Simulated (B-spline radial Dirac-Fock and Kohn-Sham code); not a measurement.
These are calculated numbers from a radial B-spline solver; the model is Dirac-Fock ΔSCF + Breit + QED. Free neutral atoms.

Question: Order these X-ray lines by photon energy, lowest first.
A. Nb Lα2
B. Cl Kα2
C. Tc Lℓ
D. Pd Lβ2
E. Am Mζ1
F. Pa Mζ1

Answer: C (2130.6 eV), A (2164.6 eV), F (2431.1 eV), B (2621.1 eV), E (2723.1 eV), D (3173.2 eV).
